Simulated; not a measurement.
Reactions of CH$_{6}$FNOSi (`C[Si](N)(O)F`).

Program: an electronic-structure code. Geometries: PBE0-D4/def2-TZVP. ΔE: electronic, gas phase. CCSD(T)/CBS is the MP2 limit (def2-TZVPP, def2-QZVPP) plus CCSD(T) − MP2 in def2-TZVPP, frozen cores. This one scheme is used for every species. Functionals use def2-TZVPP. For Ge outer-core shells are correlated without core-valence functions, which leaves a few kJ/mol of doubt a bond. Scalar relativity is left out up to krypton. One conformer a species, not always the lowest.

```tsv
reaction	PBE-D4 (kJ/mol)	ωB97M-V (kJ/mol)	r2SCAN-D4 (kJ/mol)	MP2/CBS(def2) (kJ/mol)	CCSD(T)/CBS(def2) (kJ/mol)
`C[Si](N)(O)F` + `[NH2][GeH2][F]` → `C[NH][GeH2][F]` + `N[SiH](O)F`	91	95	96	94	91
`C[Si](N)(O)F` + SiH₄ → `C[Si](N)(O)[SiH3]` + H–F	153	185	179	178	175
`C[Si](N)(O)F` + `[OH][AlH][SiH2]P` → `C[Si](O)(F)[AlH][OH]` + `N[SiH2]P`	56	57	63	57	59
`C[Si](N)(O)F` + `CBO[SiH2]F` → `C[SiH](O)F` + `CBO[SiH](N)F`	-4	-2	-3	-2	-2
`C[Si](N)(O)F` + `BBC=N` → `B[Si](C)(N)F` + `N=CBO`	-21	-21	-8	-20	-21
`C[Si](N)(O)F` + H₂O → `N[Si](O)(O)F` + CH₄	-106	-115	-119	-114	-114
`C[Si](N)(O)F` + `CCC(C)S` → `CC[Si](N)(O)F` + `CC(C)S`	10	11	11	14	12
`C[Si](N)(O)F` + `F[CH2][AlH2]` → `C[SiH](N)O` + `F[CH2][AlH][F]`	-24	-18	-20	-26	-23
```

Largest T1 diagnostic: 0.015, for `BBC=N`.

Wall times of runs on species here (2 to 15 atoms): PBE-D4/def2-TZVPP single point (25 runs), 0.2 to 15 s each on 2 to 4 threads, plus one NVIDIA H100 GPU for 4 of the runs; PBE0-D4/def2-TZVP vibrational analysis (19 runs), 0.8 s to 4.3 min each on 2 to 4 threads. They ran on various AMD EPYC, Arm Neoverse and Intel Xeon processors (where recorded). Some hosts and some GPUs were shared, and the program was a development build.
